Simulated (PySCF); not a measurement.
Compound: C₅H₇F₂NOSi.
Structure used (PBE0-D3(BJ)/def2-SVP), in Å, numbered top down from 1:
```xyz
17
C5H7F2NOSi angstrom
N      2.5919    2.9468   -0.7227
C      1.9272    2.1137   -0.2661
Si     0.8755    0.7728    0.4661
C      1.1470   -0.8525   -0.4288
C     -0.0347   -1.7663   -0.1291
F     -0.0430   -2.0109    1.2328
O     -1.2538   -1.2612   -0.5181
C     -1.7656   -0.1530    0.1956
C     -0.9524    1.1210    0.0631
F     -0.9897    1.5551   -1.2538
H      1.1440    0.7362    1.9271
H      2.0891   -1.3476   -0.1521
H      1.1703   -0.6500   -1.5112
H      0.0609   -2.7392   -0.6369
H     -1.8765   -0.3998    1.2662
H     -2.7685    0.0184   -0.2220
H     -1.4073    1.8975    0.7027
```

Linear response at B3LYP/def2-SVPD (PySCF, frozen core in the response, non-relativistic).

Static isotropic polarisability: 89.98 au (13.33 Å³), principal values 77.2, 85.7, 107.1 au.

Task: What is the polarisability at 1064 nm and at the sodium D line?

Result: 90.67 au at 1064 nm (+0.8 %), 92.29 au at 589.3 nm (+2.6 %). The rise at 589.3 nm is 3.35 times that at 1064 nm; a pure ω² law gives 3.26. The lowest singlet lies at 192 nm, shorter than both wavelengths.

Task: What is the isotropic C6 coefficient between two such molecules, C6 = (3/π)∫α(iω)² dω?

Result: 3513 au (Eh·bohr⁶) by a ten-point quadrature over imaginary frequencies, which is 2100 eV·Å⁶ or 203 J·nm⁶/mol.

Task: Which effective excitation energy ω̄ makes London's formula C6 = (3/4)α²ω̄ exact here?

Result: ω̄ = 4·C6/(3α²) = 0.579 Eh = 15.7 eV. A one-pole form α(ω) = α/(1 − ω²/ω̄²) fitted to the 1064 nm value gives 13.4 eV. London's choice of the ionisation energy (10.44 eV, ΔSCF at the same level) gives C6 = 2330 au, 34 % too low.

Task: What molar refraction at the D line follows from R = (4π/3)·N_A·α′, with α′ the polarisability volume?

Result: α′ = 13.68 Å³ gives R = 34.50 cm³/mol, for isolated, non-vibrating species.

Task: What does −C6/R⁶ come to at R = 12 Å between centres?

Result: -68 J/mol. This is the leading, orientation-averaged term; C8 and higher terms are left out.

Task: How anisotropic is the static polarisability, by Δα² = ½[(α1 − α2)² + (α2 − α3)² + (α3 − α1)²]?

Result: Δα = 26.7 au, or 0.30 of the isotropic value.

Task: What n − 1 at the D line would an ideal gas of it have at 273.15 K and 1 atm (2.6868 × 10¹⁹ cm⁻³), by n − 1 = 2π·N·α′?

Result: 23.09 × 10⁻⁴, a formal value whether or not that pressure can be reached.

Task: The lowest 10 singlets have (eV, f): 6.44, 0.002; 6.75, 0.035; 6.78, 0.008; 6.93, 0.054; 7.00, 0.010; 7.43, 0.003; 7.44, 0.041; 7.61, 0.003; 7.64, 0.004; 7.74, 0.001. What share of the static polarisability do they carry in the sum over states α = Σ f/ω²?

Result: 2.40 au, 2.7 % of α; the largest term, 0.84 au, is that of the state at 6.93 eV. Their oscillator strengths add up to 0.16. Higher states carry the rest.

Task: What three-body coefficient follows from the one-pole estimate C9 = (3/4)·α·C6?

Result: 237000 au. This is an estimate from the two numbers above, not a computed integral.

One conformer stands for the species.

Timing: the TDDFT B3LYP/def2-SVPD run behind this (17 atoms in its input) needed 5.2 min (wall time) on one thread of Intel Xeon 6975P-C, with a peak memory of 1.2 GiB. The host was shared with other jobs, which can slow a run.
